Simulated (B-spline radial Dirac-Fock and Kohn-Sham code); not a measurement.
**Ionisation of each subshell: Th**

System: neutral thorium, [Rn] 5f2 7s2 (an excited configuration); nuclear rms radius 5.7848 fm (A = 232).

The run's input, task.json:

```json
{"items": [{
  "Z": 90,
  "q": 0,
  "cfg": [[1, 0, 2], [2, 0, 2], [2, 1, 6], [3, 0, 2], [3, 1, 6], [3, 2, 10], [4, 0, 2], [4, 1, 6], [4, 2, 10], [4, 3, 14], [5, 0, 2], [5, 1, 6], [5, 2, 10], [5, 3, 2], [6, 0, 2], [6, 1, 6], [7, 0, 2]],
  "A": 232,
  "rrms": 5.7848,
  "do": ["binding"]
}]}
```

Run with: `python xray_run.py task.json out`

The computed values come from a radial finite-basis atomic code: Dirac-Fock ΔSCF + Breit + QED. No correlation. Energies are counted from the vacuum level.

All terms are in eV, carry their sign (relaxation lowers the binding energy) and add up to the binding energy; ⟨r⟩ is the mean radius of the orbital in the initial state.

| subshell | −ε (Koopmans) | relaxation | Breit | self-energy | vacuum polarisation | binding energy | ⟨r⟩ (bohr) |
| --- | --- | --- | --- | --- | --- | --- | --- |
| K | 110428.3 | -104.68 | -444.46 | -312.33 | 75.53 | 109642.3 | 0.014 |
| L1 | 20633.6 | -63.59 | -54.42 | -50.26 | 11.66 | 20477.0 | 0.058 |
| L2 | 19854.0 | -69.25 | -90.06 | -3.83 | 1.24 | 19692.1 | 0.048 |
| L3 | 16416.8 | -63.61 | -48.93 | -4.53 | -0.36 | 16299.4 | 0.057 |
| M1 | 5246.6 | -36.89 | -10.59 | -11.78 | 2.71 | 5190.0 | 0.152 |
| M2 | 4893.6 | -38.43 | -17.98 | -1.18 | 0.32 | 4836.3 | 0.143 |
| M3 | 4097.9 | -35.32 | -9.05 | -1.17 | -0.11 | 4052.2 | 0.161 |
| M4 | 3537.8 | -38.93 | -7.85 | 0.78 | -0.13 | 3491.7 | 0.139 |
| M5 | 3375.8 | -37.89 | -5.13 | 0.37 | -0.12 | 3333.0 | 0.144 |
| N1 | 1357.6 | -18.02 | -2.34 | -3.08 | 0.72 | 1334.9 | 0.331 |
| N2 | 1198.6 | -18.15 | -4.11 | -0.24 | 0.07 | 1176.2 | 0.330 |
| N3 | 990.9 | -16.49 | -1.75 | -0.24 | -0.04 | 972.4 | 0.365 |
| N4 | 735.3 | -16.71 | -1.22 | 0.24 | -0.04 | 717.6 | 0.363 |
| N5 | 696.6 | -16.21 | -0.58 | 0.14 | -0.04 | 679.9 | 0.374 |
| N6 | 360.2 | -16.87 | 0.08 | 0.21 | -0.03 | 343.6 | 0.367 |
| N7 | 350.4 | -16.60 | 0.36 | 0.17 | -0.03 | 334.3 | 0.372 |
| O1 | 306.5 | -8.24 | -0.47 | -0.71 | 0.17 | 297.3 | 0.703 |
| O2 | 243.6 | -7.94 | -0.81 | -0.02 | 0.01 | 234.8 | 0.735 |
| O3 | 196.3 | -7.14 | -0.27 | -0.02 | -0.02 | 188.9 | 0.810 |
| O4 | 101.1 | -6.27 | -0.10 | 0.07 | -0.01 | 94.78 | 0.920 |
| O5 | 94.00 | -6.02 | 0.01 | 0.06 | -0.01 | 88.04 | 0.949 |
| O6,7 | 2.94 | -2.21 | 0.07 | 0.03 | -0.01 | 0.83 | 2.007 |
| P1 | 50.76 | -2.70 | -0.08 | -0.13 | 0.03 | 47.89 | 1.593 |
| P2 | 31.09 | -2.40 | -0.12 | 0.01 | 0.00 | 28.58 | 1.782 |
| P3 | 23.15 | -1.91 | -0.03 | 0.01 | -0.01 | 21.21 | 2.023 |
| Q1 | 4.91 | -0.21 | -0.01 | -0.01 | 0.00 | 4.68 | 4.707 |

For the deepest level, K (1s), the Breit terms make up -0.405 % of the binding energy, QED -0.216 % and orbital relaxation -0.095 %.
